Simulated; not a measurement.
An input meant for `COC1OC(OC2OC(C)c3ccccc32)c2ccccc21` (charge 0, singlet).

```yaml
crystal:
  periodic: [false, false, false]
  atoms:
    - {symbol: C, position_ang: [2.923997, 2.822196, 0.483104]}
    - {symbol: O, position_ang: [2.943574, 1.579597, -0.186034]}
    - {symbol: C, position_ang: [3.033111, 0.492609, 0.680239]}
    - {symbol: O, position_ang: [1.889058, 0.344096, 1.519809]}
    - {symbol: C, position_ang: [1.028716, -0.679214, 1.034228]}
    - {symbol: O, position_ang: [-0.066282, -0.163180, 0.317634]}
    - {symbol: C, position_ang: [-1.020981, 0.480538, 1.148986]}
    - {symbol: O, position_ang: [-1.793549, -0.440130, 1.885581]}
    - {symbol: C, position_ang: [-3.057027, -0.679471, 1.239380]}
    - {symbol: C, position_ang: [-3.058528, -2.027015, 0.528564]}
    - {symbol: C, position_ang: [-3.210292, 0.490817, 0.301453]}
    - {symbol: C, position_ang: [-4.289593, 0.896347, -0.484242]}
    - {symbol: C, position_ang: [-4.129750, 2.020107, -1.304538]}
    - {symbol: C, position_ang: [-2.910031, 2.710789, -1.349752]}
    - {symbol: C, position_ang: [-1.824981, 2.289869, -0.572526]}
    - {symbol: C, position_ang: [-2.001486, 1.185577, 0.257768]}
    - {symbol: C, position_ang: [1.884947, -1.475292, 0.090586]}
    - {symbol: C, position_ang: [1.620710, -2.671264, -0.572732]}
    - {symbol: C, position_ang: [2.593417, -3.166155, -1.449312]}
    - {symbol: C, position_ang: [3.787389, -2.463018, -1.667427]}
    - {symbol: C, position_ang: [4.034539, -1.250835, -1.012186]}
    - {symbol: C, position_ang: [3.071293, -0.777988, -0.124153]}
    - {symbol: H, position_ang: [2.915952, 3.607342, -0.285585]}
    - {symbol: H, position_ang: [3.821119, 2.952646, 1.121219]}
    - {symbol: H, position_ang: [2.026865, 2.924337, 1.119139]}
    - {symbol: H, position_ang: [3.897055, 0.629195, 1.365562]}
    - {symbol: H, position_ang: [0.662321, -1.237057, 1.915566]}
    - {symbol: H, position_ang: [-0.486239, 1.126026, 1.869152]}
    - {symbol: H, position_ang: [-3.824815, -0.668119, 2.035397]}
    - {symbol: H, position_ang: [-2.286961, -2.032900, -0.256739]}
    - {symbol: H, position_ang: [-4.037662, -2.223401, 0.062656]}
    - {symbol: H, position_ang: [-2.845006, -2.833074, 1.247027]}
    - {symbol: H, position_ang: [-5.242172, 0.357233, -0.462848]}
    - {symbol: H, position_ang: [-4.966855, 2.363739, -1.919672]}
    - {symbol: H, position_ang: [-2.806310, 3.581297, -2.003938]}
    - {symbol: H, position_ang: [-0.861183, 2.805236, -0.620792]}
    - {symbol: H, position_ang: [0.679617, -3.206551, -0.416218]}
    - {symbol: H, position_ang: [2.419805, -4.109107, -1.976041]}
    - {symbol: H, position_ang: [4.530418, -2.865412, -2.362221]}
    - {symbol: H, position_ang: [4.955811, -0.690389, -1.196100]}
basis:
  gaussian: {orbitals: def2-TZVP, fitting: {mean_field: def2-universal-jkfit}}
hamiltonian: {xc: {name: HF}}
correlation: {active_space: {window: {electrons: 6, orbitals: 2}}}
output: {forces: true}
```

```sh
$ dft run in.yaml --threads 2 --pin off --events-out ev --progress --plain --max-ram 32768MiB --backend cuda --devices 0, --max-vram 18GiB
```

It prints (some lines left out):

```
Functional definition: HF
1982 factors; integrals over basis functions are off by at most 8.7e-1 eV
mean field evaluation 1: about -26977.6621 eV, gradient 7.1e1 eV
mean field evaluation 2: about -26988.9931 eV, gradient 3.1e1 eV
mean field evaluation 4: about -26991.1560 eV, gradient 1.7e0 eV
mean field evaluation 8: about -26991.1638 eV, gradient 1.8e-6 eV
mean field -26991.16381560 eV, -991.9069749553 hartree, gradient 1.8e-6 eV, S^2 0.000000; 0 other end points of the search recorded, 0 dependent functions left out
reference -26991.16381560 eV, -991.9069749553 hartree; 79, 79 occupied and 711, 711 virtual orbitals, 1982 factors
Error: 6 electrons in 2 orbitals form no window around the highest filled level of the reference
```

**Question.** Something in this input is off. What?

**Answer.** The active space doesn't fit the electrons. The run stopped with an error.

The run behind this (40 atoms in its input) lasted 4.6 s of wall time on one NVIDIA H100 GPU, with 2 threads of AMD EPYC 7R13. The host and GPU were shared with other jobs. The program was a development build.
